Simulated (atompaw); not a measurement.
selenium (Se): PAW (atompaw) pseudisation with LDA (PW92), scalar-relativistic reference atom.

selenium (Se), PAW, made with atompaw 4.2.0.5 (LDA (PW92), scalar-relativistic). Core [Ar] 3d10, reference 4s2 4p2.5 (charge +1.5). Waves: 4s (bound): rc 2.05 bohr; 4s channel at -0.65 Ry: rc 2.05 bohr; 4p (bound): rc 2.00 bohr; 4p channel at 2.45 Ry: rc 2.05 bohr; 4d channel at 0.05 Ry: rc 2.05 bohr; 4d channel at 2.4 Ry: rc 2.05 bohr. Local part: ultrasoft scheme with l = 3 at -0.5 Ry, radius 1.80 bohr. Core correction: smooth core density matched at 1.50 bohr. Augmentation charge: gaussian compensation charge, radius 1.80 bohr; PAW radius 2.05 bohr; waves and projectors: custom polynom gramschmidtortho.

Calculated quality:

```
Cutoffs needed                                           : 10 Ry and 15 Ry (the cutoffs (Ry, on a coarse ladder) from which the occupation-weighted sum of valence levels, in a spherical-Bessel basis at the reference potential, stays within 10 and 1 mRy of its value at 400 Ry)
Ghost test                                               : no extra level below or beside the all-electron valence levels (s, p, d, f tested) (spherical-Bessel basis up to 400 Ry, 20 bohr box)
Lowest eigenvalue of the overlap operator                : 0.12 (s channel)
Overlap eigenvalues printed by atompaw (projector basis) : 4.99e-05, 0.131, 0.412, 0.42, 2.55, 6.13
Share of each valence orbital outside the PAW sphere     : 4s 26 %, 4p 44 %
```

Generation and tests took about 2 s on one core of a shared server CPU.
